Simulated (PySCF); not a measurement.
Job file and geometry (Å, from GFN2-xTB) of an NMR shielding run on SMILES CC#C[Si@@H]1[SiH2][SiH2][Si@@H]1Br, C₃H₉BrSi₄, GIAO PBE0/pcSseg-1 NMR shielding, non-relativistic, gas phase (PySCF); density fitting, a coarse starting grid and PySCF grid level 2 are the driver's defaults:

```
$ OMP_NUM_THREADS=1 python probes_run.py task.json out

{"job": {"kind": "nmr", "xc": "PBE0", "basis": "pcSseg-1"}, "charge": 0, "multiplicity": 1}
C      3.476482    -1.538439    -0.611208
C      2.307152    -0.692864    -0.637832
C      1.337632     0.025122    -0.674562
Si    -0.249380     0.952843    -0.630645
Si    -0.831524     1.957085     1.432514
Si    -2.727320     0.569055     1.622555
Si    -2.106694    -0.514546    -0.383029
Br    -1.382705    -2.640096     0.025279
H      4.179755    -1.184997     0.142954
H      3.966252    -1.531465    -1.584850
H      3.179015    -2.559025    -0.370401
H     -0.256588     1.772544    -1.854801
H     -1.113505     3.397090     1.351489
H      0.167071     1.848064     2.500805
H     -2.872710    -0.267016     2.816769
H     -4.022134     1.251460     1.490604
H     -3.057798    -0.832785    -1.452272
```

Task: Write the output of this run.

Result: 
```
coarse grid: 70768 points
cycle   1  E = -3850.5359020032  dE = -6.137e-01  |g| = 7.791e-01  |ddm| = 4.248e+00
cycle   2  E = -3850.5215761937  dE =  1.433e-02  |g| = 5.383e-01  |ddm| = 1.346e+00
cycle   3  E = -3850.5796162863  dE = -5.804e-02  |g| = 2.157e-01  |ddm| = 1.014e+00
cycle   4  E = -3850.5915530624  dE = -1.194e-02  |g| = 7.976e-02  |ddm| = 2.976e-01
cycle   5  E = -3850.5927902181  dE = -1.237e-03  |g| = 3.250e-02  |ddm| = 8.706e-02
cycle   6  E = -3850.5930568244  dE = -2.666e-04  |g| = 4.693e-03  |ddm| = 3.411e-02
cycle   7  E = -3850.5930616013  dE = -4.777e-06  |g| = 1.196e-03  |ddm| = 8.010e-03
final grid: 142752 points
cycle   8  E = -3850.5931451465  dE =  1.704e-07  |g| = 1.547e-03  |ddm| = 5.067e-03
cycle   9  E = -3850.5931445526  dE =  5.939e-07  |g| = 2.195e-03  |ddm| = 5.345e-03
cycle  10  E = -3850.5931457714  dE = -1.219e-06  |g| = 4.595e-04  |ddm| = 2.969e-03
cycle  11  E = -3850.5931458256  dE = -5.419e-08  |g| = 5.615e-05  |ddm| = 4.007e-04
cycle  12  E = -3850.5931458263  dE = -7.576e-10  |g| = 1.117e-05  |ddm| = 7.330e-05
converged SCF energy = -3850.5931458263

GIAO shielding tensors (ppm)
atom      isotropic    diamagn.    paramagn.     s11        s22        s33       span
  0 C      180.178     251.540     -71.362    171.471    171.918    197.145     25.674
  1 C       61.609     274.449    -212.841    -31.720    -26.857    243.402    275.122
  2 C      110.555     260.376    -149.820     27.881     35.200    268.585    240.704
  3 Si     408.042     881.680    -473.638    355.510    404.315    464.301    108.791
  4 Si     443.625     880.947    -437.322    400.684    432.909    497.283     96.600
  5 Si     429.641     881.083    -451.441    368.505    428.671    491.748    123.243
  6 Si     333.878     878.930    -545.052    247.396    363.717    390.520    143.124
  7 Br    2778.791    3126.714    -347.924   2613.625   2851.786   2870.961    257.335
  8 H       29.549      27.752       1.797     24.489     27.689     36.469     11.979
  9 H       29.560      25.934       3.626     24.502     27.472     36.707     12.204
 10 H       29.417      29.846      -0.430     23.672     29.195     35.382     11.710
 11 H       26.546      29.384      -2.839     23.049     24.794     31.795      8.746
 12 H       27.661      29.216      -1.555     24.063     25.178     33.743      9.681
 13 H       27.459      29.624      -2.165     24.126     25.293     32.959      8.833
 14 H       27.478      29.222      -1.743     23.542     25.735     33.157      9.616
 15 H       27.468      29.204      -1.736     24.021     25.132     33.252      9.231
 16 H       25.262      28.775      -3.513     20.536     23.982     31.269     10.733
```

Relativistic effects, spin–orbit coupling among them, are left out; they matter for Br and for the light atoms bonded to it.

Size and cost of the density-fitted run: 233 basis functions, 2.2 min wall time on 1 thread of an Intel Xeon, shared host; peak memory 1.1 GiB.
